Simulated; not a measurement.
Input and output for C3H8AlF2N, SMILES `CC[N](C)[Al]([F])[F]`.

```yaml
crystal:
  periodic: [false, false, false]
  atoms:
    - {symbol: C, position_ang: [0.545378, -1.868976, 0.072227]}
    - {symbol: C, position_ang: [0.674806, -0.517972, -0.594790]}
    - {symbol: N, position_ang: [-0.158981, 0.509904, -0.008967]}
    - {symbol: C, position_ang: [-0.002173, 1.783298, -0.685426]}
    - {symbol: Al, position_ang: [-1.266974, 0.381844, 1.347738]}
    - {symbol: F, position_ang: [-1.553620, -0.981217, 2.216507]}
    - {symbol: F, position_ang: [-2.091995, 1.731325, 1.796000]}
    - {symbol: H, position_ang: [-0.477422, -2.249885, 0.015205]}
    - {symbol: H, position_ang: [1.198610, -2.592458, -0.419009]}
    - {symbol: H, position_ang: [0.827773, -1.826464, 1.127149]}
    - {symbol: H, position_ang: [1.726148, -0.193522, -0.557833]}
    - {symbol: H, position_ang: [0.428498, -0.615281, -1.663342]}
    - {symbol: H, position_ang: [1.037209, 2.134858, -0.635856]}
    - {symbol: H, position_ang: [-0.636506, 2.548088, -0.233124]}
    - {symbol: H, position_ang: [-0.272752, 1.705656, -1.747079]}
basis:
  gaussian: {orbitals: 6-31G}
hamiltonian: {xc: {name: B2PLYP}}
output: {forces: true}
```

```sh
$ dft run in.yaml --threads 4 --pin off --events-out ev --progress --plain --max-ram 11315MiB
```

Output, abridged:

```
Functional definition: B2PLYP
1064 factors; integrals over basis functions are off by at most 1.8e-4 eV
mean field evaluation 1: about -16734.6458 eV, gradient 5.9e1 eV
mean field evaluation 2: about -16734.6342 eV, gradient 5.9e1 eV
mean field evaluation 4: about -16741.3696 eV, gradient 4.5e0 eV
mean field evaluation 8: about -16741.4110 eV, gradient 5.2e-1 eV
mean field evaluation 16: about -16741.4114 eV, gradient 1.8e-4 eV
mean field -16741.41144767 eV, -615.2355229655 hartree, gradient 9.0e-6 eV, S^2 0.000000; 0 other end points of the search recorded, 0 dependent functions left out
11 core orbitals not correlated: weight in the atoms' cores, before any rotation towards them, 1.000 or more for the frozen orbitals, at most 0.000 for the correlated occupied ones
reference -16741.41162078 eV, -615.2355293272 hartree; 21, 21 occupied and 51, 51 virtual orbitals, 1064 factors
second order -22.49385801 eV of doubles, -0.00000000 eV of singles
Total energy: -16747.48496244 eV, -615.4587205166 hartree
Atom 0 at     0.545378    -1.868976     0.072227 Å, force    -0.038254    -0.415215     0.204156 eV/Å
Atom 1 at     0.674806    -0.517972    -0.594790 Å, force     0.454377    -0.232430    -0.444853 eV/Å
Atom 2 at    -0.158981     0.509904    -0.008967 Å, force    -0.077845    -0.068384     0.119035 eV/Å
Atom 3 at    -0.002173     1.783298    -0.685426 Å, force     0.034038     0.791105    -0.346315 eV/Å
Atom 4 at    -1.266974     0.381844     1.347738 Å, force     0.816681    -0.025462    -0.954262 eV/Å
Atom 5 at    -1.553620    -0.981217     2.216507 Å, force    -0.303873    -1.573129     0.970685 eV/Å
Atom 6 at    -2.091995     1.731325     1.796000 Å, force    -0.939158     1.544007     0.507362 eV/Å
Atom 7 at    -0.477422    -2.249885     0.015205 Å, force    -0.077056    -0.040758    -0.004631 eV/Å
Atom 8 at     1.198610    -2.592458    -0.419009 Å, force     0.054272    -0.087958    -0.030298 eV/Å
Atom 9 at     0.827773    -1.826464     1.127149 Å, force     0.025640    -0.006832     0.082534 eV/Å
Atom 10 at     1.726148    -0.193522    -0.557833 Å, force     0.082557     0.037079     0.012390 eV/Å
Atom 11 at     0.428498    -0.615281    -1.663342 Å, force    -0.032011    -0.000735    -0.085235 eV/Å
Atom 12 at     1.037209     2.134858    -0.635856 Å, force     0.066197     0.020515     0.011472 eV/Å
Atom 13 at    -0.636506     2.548088    -0.233124 Å, force    -0.041611     0.067123     0.023589 eV/Å
Atom 14 at    -0.272752     1.705656    -1.747079 Å, force    -0.023955    -0.008926    -0.065629 eV/Å
Dipole moment:     0.439059    -0.031917    -0.505568 e Å
```

Run time 2.9 s (4 threads of an Intel Xeon Platinum 8488C on a shared host); peak host memory 0.23 GiB.
